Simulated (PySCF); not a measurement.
Au(SPMe3)(SiH3), C3H12AuPSSi (singlet state).
Bonds: Au1–S2, Au1–Si16, S2–P3, P3–C4, P3–C5, P3–C6. Hydrogens: H7, H8, H9 on C4; H10, H11, H12 on C5; H13, H14, H15 on C6; H17, H18, H19 on Si16.

Computed by this run: PySCF, PBE0-D3(BJ)/def2-SVP geometry optimisation, gas phase, def2 core potentials past Kr; density fitting, grid level 1; the optimiser is geomeTRIC in internal coordinates, started from a GFN1-xTB structure with every atom displaced at random (about 0.03 Å).

At the end of the run (lengths in Å): Au1–S2 2.499, C4–H9 1.100, P3–C6 1.812, P3–C4 1.812, S2–P3 1.999, C6–H15 1.100, Si16–H18 1.504, S2–P3–C4 113.7°, Au1–S2–P3 93.6°, S2–Au1–Si16 178.0°, C4–P3–C5 106.4°, Au1–S2–P3–C4 62°, H13–C6–P3–S2 64°, H7–C4–P3–S2 176°.

**Question.** These geometries were met on the way; a selection of coordinates is given. Order them by energy above the end point, lowest first.
A. Au1–S2 2.480, C4–H9 1.103, P3–C6 1.814, P3–C4 1.808, S2–P3 1.992, C6–H15 1.102, Si16–H18 1.507, S2–P3–C4 115.1°, Au1–S2–P3 92.7°, S2–Au1–Si16 177.1°, C4–P3–C5 105.4°, Au1–S2–P3–C4 63°, H13–C6–P3–S2 67°, H7–C4–P3–S2 174°
B. Au1–S2 2.448, C4–H9 1.085, P3–C6 1.853, P3–C4 1.781, S2–P3 1.970, C6–H15 1.088, Si16–H18 1.488, S2–P3–C4 119.1°, Au1–S2–P3 91.4°, S2–Au1–Si16 175.8°, C4–P3–C5 105.4°, Au1–S2–P3–C4 64°, H13–C6–P3–S2 70°, H7–C4–P3–S2 171°
C. Au1–S2 2.419, C4–H9 1.030, P3–C6 1.881, P3–C4 1.746, S2–P3 1.939, C6–H15 1.047, Si16–H18 1.459, S2–P3–C4 120.8°, Au1–S2–P3 87.6°, S2–Au1–Si16 174.8°, C4–P3–C5 105.8°, Au1–S2–P3–C4 64°, H13–C6–P3–S2 71°, H7–C4–P3–S2 170°
D. Au1–S2 2.497, C4–H9 1.100, P3–C6 1.812, P3–C4 1.813, S2–P3 1.999, C6–H15 1.101, Si16–H18 1.505, S2–P3–C4 113.8°, Au1–S2–P3 93.4°, S2–Au1–Si16 177.8°, C4–P3–C5 106.2°, Au1–S2–P3–C4 62°, H13–C6–P3–S2 65°, H7–C4–P3–S2 175°

**Answer.** D (0.001 eV), A (0.013 eV), B (0.198 eV), C (0.718 eV).

```tsv
step	E above end (eV)	rms distance from the end, all atoms (Å)	largest force (eV/Å)	rms shift of all bonds from the end (Å)
4	0.001	0.016	0.044	0.001
2	0.013	0.034	0.288	0.005
1	0.198	0.068	2.260	0.020
0	0.718	0.143	4.016	0.045
```

Rows stand in the order of the answer.

Cost: the PBE0-D3(BJ)/def2-SVP geometry optimisation behind this (19 atoms in its input) took 2.6 min on one thread of Arm Neoverse V2, with a peak memory of 0.88 GiB. The host was shared with other jobs, which can slow a run.
